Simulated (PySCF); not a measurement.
## Computed vibrations of Tl(CCH)3

Tl(CCH)3 (singlet). PySCF 2.14.0, RKS PBE, Tl def2-SVP with ECP60, C def2-SVP, H def2-SVP; non-relativistic Hamiltonian with scalar-relativistic core potentials where named; density fitting; no spin-orbit coupling. Central differences of gradients.

```xyz
10

Tl   -0.0036    0.0000    0.0000
C    -1.0599    0.0000    1.8513
C    -1.6565    0.0000    2.9265
H    -2.1779    0.0000    3.8759
C    -1.0599    0.0000   -1.8513
C    -1.6565    0.0000   -2.9265
H    -2.1779    0.0000   -3.8759
C     2.1288    0.0000    0.0000
C     3.3584    0.0000    0.0000
H     4.4416    0.0000    0.0000
```

Run from Python with OMP_NUM_THREADS=2. Where DIIS fails, smearing, a level shift and second-order steps follow.
It took 2.3 min on 2 threads of Arm Neoverse V2, on a shared host.

Task: What are the harmonic wavenumbers and infrared intensities?

Result: Modes are labelled in C2v; negative numbers are unstable modes, those under 60 cm⁻¹ near the noise; a finer grid moves soft modes by up to 10 cm⁻¹.
```
cm⁻¹  km/mol  symmetry
  53     0.2        b2
  55     0.2        a1
  65     0.8        b1
 171     0.0        a2
 175     0.1        b1
 186     0.0        b2
 247    70.3        a1
 248    51.6        b1
 248    69.4        b2
 386     0.0        a1
 401    51.7        a1
 403    51.2        b2
 669     0.1        b2
 670    58.8        a1
 670    55.2        b2
 703     0.3        b1
 703     0.0        a2
 704    95.5        b1
2057     7.4        a1
2058    35.8        a1
2058    44.8        b2
3386    75.5        a1
3386    81.0        b2
3386     1.9        a1
```

Task: Is this a minimum?

Result: Yes, within the noise of the softest modes. Ideal gas at 298.15 K and 1 bar: S = 425.4 J/(mol K), Cp = 143.8 J/(mol K), H − H(0 K) = 29.3 kJ/mol (rigid rotor, harmonic modes, spin degeneracy alone; the modes under 60 cm⁻¹ make these uncertain).
